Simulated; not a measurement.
Results of a calculation; reference values are marked as such.
All-electron atom: F7+ in 1s1.75 2p0.25 (fractional occupations, a model configuration). Code: a radial shooting solver on a logarithmic mesh with Libxc functionals. Model: Dirac Kohn-Sham, revPBE, spin-unpolarised, spherical densities, finite nucleus; open shells are shared between the two j in proportion to 2j + 1; Fermi nuclear charge, rms radius 2.8976 fm.

Unscreened Slater integrals over Kohn-Sham orbitals (eV). Large and small components are both included.

integral,value
"F0(2p3/2,2p3/2)",38.137
"F2(2p3/2,2p3/2)",18.299
"F0(2p3/2,2p1/2)",38.162
"G2(2p3/2,2p1/2)",18.296
"F0(2p3/2,1s1/2)",51.618
"G1(2p3/2,1s1/2)",9.1201
"F0(2p1/2,2p1/2)",38.188
"F0(2p1/2,1s1/2)",51.699
"G1(2p1/2,1s1/2)",9.1357
"F0(1s1/2,1s1/2)",148.14

Timing: the run behind this took 0.05 s on one thread (processor not recorded).
